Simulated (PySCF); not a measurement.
Order these species by their calculated properties.

All species are isolated and taken at one optimised geometry (atoms past krypton carry core potentials, spin–orbit coupling is left out). Electronic properties by PySCF.

The conformers computed, where there is a choice (atom-mapped SMILES and torsion angles):
- `[CH3:1][O:2][CH2:3][CH2:4][O:5][CH2:6][F:7]`: C1–O2–C3–C4 180°, O2–C3–C4–O5 180°, C3–C4–O5–C6 178°, C4–O5–C6–F7 70°
- `[CH3:1][C:2]([CH3:3])([CH3:4])[CH2:5][Cl:6]`: C1–C2–C5–Cl6 180°
- `[CH2:1]=[CH:2][CH2:3][Si:4]([CH3:5])([CH3:6])[O:7][SiH3:8]`: C1–C2–C3–Si4 -105°, C2–C3–Si4–C5 -57°, C3–Si4–O7–Si8 -30°
- `[CH3:1][B:2]1[O:3][BH:4][O:5][B:6]([O:7][SiH3:8])[O:9]1`: O5–B6–O7–Si8 180°
- `[CH3:1][C:2]1([CH3:3])[CH2:4][C@:5]1([CH3:6])[C:7](=[O:8])[F:9]`: C4–C5–C7–O8 -14°

The conformers of `CC[C@@H]1C[Se]C[C@H](F)O1` and `O=S(=O)(O)[C@H]1CCOBO1` aren't listed.

Task: Rank by dipole moment, highest first (CAM-B3LYP/def2-SVPD at PBE0-D3(BJ)/def2-SVP geometries).
A. `[O+]#[C-]->[Ag][F]`
B. `COCCOCF`
C. `CC(C)(C)CCl`
D. `C=CC[Si](C)(C)O[SiH3]`

Result: A (5.78 D), C (2.10 D), B (1.93 D), D (1.29 D).

Task: Rank by lowest triplet excitation (Tamm–Dancoff), lowest first (TDA CAM-B3LYP/def2-SVPD at PBE0-D3(BJ)/def2-SVP geometries).
A. `[O+]#[C-]->[Ag][F]`
B. `O=S(=O)(O)[C@H]1CCOBO1`
C. `CC[C@@H]1C[Se]C[C@H](F)O1`
D. `COCCOCF`
E. `CC(C)(C)CCl`
F. `C=CC[Si](C)(C)O[SiH3]`

Result: C (4.07 eV), F (4.21 eV), A (4.50 eV), E (6.74 eV), D (7.08 eV), B (7.31 eV).

Task: Rank by HOMO–LUMO gap, highest first (CAM-B3LYP/def2-SVPD at PBE0-D3(BJ)/def2-SVP geometries).
A. `O=S(=O)(O)[C@H]1CCOBO1`
B. `C=CC[Si](C)(C)O[SiH3]`
C. `CC[C@@H]1C[Se]C[C@H](F)O1`
D. `[O+]#[C-]->[Ag][F]`
E. `FCOCCOC`

Result: A (10.82 eV), E (10.52 eV), B (9.25 eV), D (8.38 eV), C (8.26 eV).

Task: By how much do the two ends of that ranking differ?

Result: By 2.56 eV, between `O=S(=O)(O)[C@H]1CCOBO1` and `CC[C@@H]1C[Se]C[C@H](F)O1`.

Task: Rank by vertical ionisation energy, highest first (ΔSCF CAM-B3LYP/def2-SVPD at PBE0-D3(BJ)/def2-SVP geometries).
A. `O=S(=O)(O)[C@H]1CCOBO1`
B. `CC[C@@H]1C[Se]C[C@H](F)O1`
C. `COCCOCF`
D. `[O+]#[C-]->[Ag][F]`

Result: A (11.18 eV), D (10.96 eV), C (10.14 eV), B (8.48 eV).

Task: Rank by smallest rotational constant, lowest first (PBE0-D3(BJ)/def2-SVP).
A. `CC(C)(C)CCl`
B. `COCCOCF`
C. `[O+]#[C-]->[Ag][F]`
D. `CB1OBOB(O[SiH3])O1`
E. `N#CC=C=S`
F. `CC1(C)C[C@]1(C)C(=O)F`
G. `C[Si](C)(C)[N]=[Ta]([F])([F])[F]`

Result: G (0.453 GHz), D (0.669 GHz), B (0.870 GHz), F (1.114 GHz), E (1.644 GHz), A (1.713 GHz), C (1.944 GHz).

Task: By how much do the two ends of that ranking differ?

Result: By 1.491 GHz, between `[O+]#[C-]->[Ag][F]` and `C[Si](C)(C)[N]=[Ta]([F])([F])[F]`.

Task: Rank by HOMO energy, lowest first (CAM-B3LYP/def2-SVPD at PBE0-D3(BJ)/def2-SVP geometries).
A. `COCCOCF`
B. `C=CC[Si](C)(C)O[SiH3]`
C. `[O+]#[C-]->[Ag][F]`
D. `CC[C@@H]1C[Se]C[C@H](F)O1`
E. `CC(C)(C)CCl`
F. `O=S(=O)(O)[C@H]1CCOBO1`

Result: F (-10.42 eV), C (-9.94 eV), E (-9.73 eV), A (-9.16 eV), B (-8.30 eV), D (-7.64 eV).

Wall time of the runs: PBE0-D3(BJ)/def2-SVP geometry optimisation (7 runs, 4 to 20 atoms), 6.7 s to 4.7 min each; TDDFT CAM-B3LYP/def2-SVPD (6 runs, 4 to 22 atoms), 26 s to 19 min each. They ran on one thread of various Arm Neoverse processors (where recorded). Each time covers all that its run computed. Some hosts were shared, so the times are rough.
